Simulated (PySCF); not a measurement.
H2BeClN (SMILES [NH2][Be][Cl]), singlet, at a GFN2-xTB geometry (such geometries of metal compounds can be far from the true shape); PySCF with CASSCF(2,4)/def2-SVP.

This input is right and runs as meant.

The PySCF input:
```python
from pyscf import gto, scf, mcscf
import numpy

mol = gto.Mole()
mol.atom = '''
    Be   -0.26473718   -0.28052143    0.33857444
    Cl    0.65098546    0.68979872   -0.83255035
    N    -1.04236877   -1.10451722    1.33309351
    H    -1.29331053   -2.07581511    1.25266673
    H    -1.41791213   -0.79705694    2.21473698
'''
mol.basis = 'def2-svp'
mol.verbose = 4
mol.build()

mf = scf.RHF(mol)
mf.kernel()
mc = mcscf.CASSCF(mf, 4, 2)
mc.fix_spin_(ss=0.0)
mc.kernel()
occ = numpy.linalg.eigvalsh(mc.fcisolver.make_rdm1(mc.ci, mc.ncas, mc.nelecas))[::-1]
ss = mc.fcisolver.spin_square(mc.ci, mc.ncas, mc.nelecas)[0]
print('natural occupations', occ.round(4), ' <S^2>', round(ss, 4))
```

It converges to -529.67869 Eh.

Edit:
```diff
 mf.kernel()
-mc = mcscf.CASSCF(mf, 4, 2)
+mc = mcscf.CASSCF(mf, 4, 3)
 mc.fix_spin_(ss=0.0)
```

Problem. What does the program do after this edit?

Solution. The active electrons leave an odd number for the core. The run stops with an error: `AssertionError`.

Edit:
```diff
 mc.fix_spin_(ss=0.0)
+mc.max_cycle_macro = 1
 mc.kernel()
```

Problem. Predict the outcome of the edited job.

Solution. max_cycle_macro is too small. The run doesn't converge: `1-step CASSCF not converged,   1 macro ( 21 JK   4 micro) steps`.
